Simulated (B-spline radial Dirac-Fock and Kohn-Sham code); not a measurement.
# Compton profile of Md⁺

System: mendelevium as Md⁺, configuration [Rn] 5f13 7s1.

Method: the impulse approximation on configuration-average Dirac-Fock orbitals. Computed with a B-spline atomic structure program. pz is in atomic units of momentum; subshell profiles are per electron, for a selection of subshells; open shells are spread over both j values by their weights.

```csv
pz,J total,J 1s1/2,J 5f7/2,J 7s1/2
0,11.38,0.00635,0.146,1.55
0.1,11.22,0.00635,0.146,1.41
0.13,11.12,0.00635,0.146,1.31
0.18,10.91,0.00635,0.146,1.13
0.24,10.63,0.00635,0.146,0.882
0.32,10.26,0.00635,0.146,0.574
0.43,9.827,0.00635,0.146,0.272
0.57,9.418,0.00635,0.146,0.102
0.76,8.937,0.00635,0.145,0.0631
1,8.265,0.00635,0.144,0.0579
1.4,7.175,0.00635,0.137,0.0244
1.8,6.372,0.00635,0.125,0.00704
2.4,5.495,0.00635,0.101,0.00345
3.3,4.286,0.00634,0.0638,0.00261
4.4,3.072,0.00633,0.0307,0.000804
5.8,2.228,0.00631,0.0101,0.000384
7.8,1.663,0.00627,0.00235,0.000269
10,1.225,0.00622,0.00167,8.07e-05
14,0.7079,0.00610,0.00129,4.74e-05
19,0.4006,0.00590,0.000506,1.68e-05
25,0.2255,0.00560,0.000132,4.80e-06
```

J(0) = 11.38. The 6p3/2 subshell gives the largest part, 14 %.

Mean momentum ⟨p⟩ by subshell (a.u.): 1s1/2 135, 2s1/2 47.9, 2p1/2 61.5, 2p3/2 46.2, 3s1/2 23.2, 3p1/2 27.6, 3p3/2 23.0, 3d3/2 27.6, 3d5/2 26.4, 4s1/2 12.5, 4p1/2 14.1, 4p3/2 12.2, 4d3/2 13.8, 4d5/2 13.3, 4f5/2 14.8, 4f7/2 14.5, 5s1/2 6.48, 5p1/2 6.99, 5p3/2 6.09, 5d3/2 6.26, 5d5/2 6.01, 5f5/2 4.96, 5f7/2 4.78, 6s1/2 2.67, 6p1/2 2.71, 6p3/2 2.13, 7s1/2 0.683.
